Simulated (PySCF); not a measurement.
A PySCF script (with the pyscf-properties extension) for the NMR shieldings of `C[C@@H](C[SiH3])[N@H+](C)[GaH3-]`, C₄H₁₆GaNSi, on a GFN2-xTB geometry:

```python
import basis_set_exchange as bse
import numpy as np
from pyscf import gto, dft
from pyscf.prop import nmr

atoms = """
C    -0.376635   -1.534758    1.235430
C     0.390230   -0.328064    0.708380
C     1.453845   -0.758780   -0.298800
Si    2.618012    0.629681   -0.893379
N    -0.557004    0.588853    0.049557
C    -1.273609    1.460614    0.978092
Ga   -2.000815   -0.222032   -1.223852
H    -1.141174   -1.236871    1.951023
H    -0.861014   -2.039419    0.395361
H     0.298416   -2.231592    1.726228
H     0.876433    0.196702    1.548033
H     2.052393   -1.550449    0.155202
H     0.942065   -1.209847   -1.154462
H     3.707630    0.028769   -1.652724
H     1.891886    1.593929   -1.728766
H     3.124402    1.332098    0.290284
H    -0.007815    1.197789   -0.560028
H    -1.889657    0.856724    1.644251
H    -0.589272    2.073450    1.572847
H    -1.942673    2.109312    0.406787
H    -1.296634   -1.288803   -2.078334
H    -3.088916   -0.722559   -0.263322
H    -2.334846    1.082237   -1.978917
"""
names = dict.fromkeys(["C", "Si", "N", "Ga", "H"], "pcSseg-1")
basis = {el: gto.basis.parse(bse.get_basis(n, elements=[el], fmt="nwchem")) for el, n in names.items()}
mol = gto.M(atom=atoms, basis=basis, charge=0, verbose=0)
mf = dft.RKS(mol, xc="PBE0")
mf.grids.level = 2
mf.grids.alignment = dft.numint.BLKSIZE   # the property module wants whole blocks of grid points
mf.conv_tol = 1e-9
mf.kernel()

calc = nmr.RKS(mf)   # GIAO
C = mf.mo_coeff
Co = C[:, mf.mo_occ > 0]
resp = mf.gen_response(singlet=True, hermi=2)
def vind(x):   # induced exchange potential for any number of trial vectors
    d = np.einsum("pi,xij,qj->xpq", C, 2 * x.reshape(-1, C.shape[1], Co.shape[1]), Co, optimize=True)
    return np.einsum("xpq,pi,qj->xij", resp(d - d.transpose(0, 2, 1)), C, Co, optimize=True).ravel()
mo1, _ = nmr.rhf.solve_mo1(calc, with_cphf=vind)
sigma = calc.kernel(mo1)
for i, s in enumerate(sigma):   # ppm
    w = np.linalg.eigvalsh((s + s.T) / 2)
    print("%2d %-2s iso %8.1f  s11 %8.1f  s22 %8.1f  s33 %8.1f" % (i, mol.atom_pure_symbol(i), w.mean(), *w))
```

Q: What are the results?

A: 
```
 0 C  iso    163.6  s11    148.6  s22    159.1  s33    183.1
 1 C  iso    128.3  s11    112.2  s22    120.0  s33    152.7
 2 C  iso    168.5  s11    148.9  s22    163.7  s33    192.9
 3 Si iso    425.1  s11    390.2  s22    418.7  s33    466.5
 4 N  iso    204.5  s11    185.5  s22    192.2  s33    235.8
 5 C  iso    148.4  s11    116.9  s22    140.6  s33    187.6
 6 Ga iso   1507.0  s11   1448.6  s22   1494.1  s33   1578.2
 7 H  iso     30.1  s11     25.1  s22     28.9  s33     36.2
 8 H  iso     29.7  s11     24.8  s22     30.8  s33     33.5
 9 H  iso     30.7  s11     26.0  s22     28.3  s33     37.9
10 H  iso     29.1  s11     26.2  s22     27.6  s33     33.4
11 H  iso     30.9  s11     24.8  s22     30.0  s33     38.0
12 H  iso     29.8  s11     25.0  s22     30.5  s33     34.0
13 H  iso     27.8  s11     24.2  s22     25.1  s33     34.1
14 H  iso     27.8  s11     23.6  s22     27.7  s33     32.0
15 H  iso     28.0  s11     24.5  s22     26.2  s33     33.4
16 H  iso     29.5  s11     21.7  s22     28.3  s33     38.5
17 H  iso     28.9  s11     25.1  s22     27.1  s33     34.4
18 H  iso     29.5  s11     24.2  s22     27.0  s33     37.3
19 H  iso     28.5  s11     22.7  s22     27.6  s33     35.1
20 H  iso     27.6  s11     20.1  s22     25.5  s33     37.2
21 H  iso     28.0  s11     21.2  s22     24.9  s33     37.8
22 H  iso     28.0  s11     21.0  s22     24.3  s33     38.7
```

These numbers come from an equivalent density-fitted implementation of the same equations, which agrees with the script to about 0.01 ppm for H and up to a few tenths of a ppm for heavy atoms, so last digits may differ.

Relativistic effects, spin–orbit coupling among them, are left out; they matter for Ga and for the light atoms bonded to it.

Size and cost of the density-fitted run: 230 basis functions, 74 s wall time on 1 thread of an Arm Neoverse V1, shared host; peak memory 1 GiB.
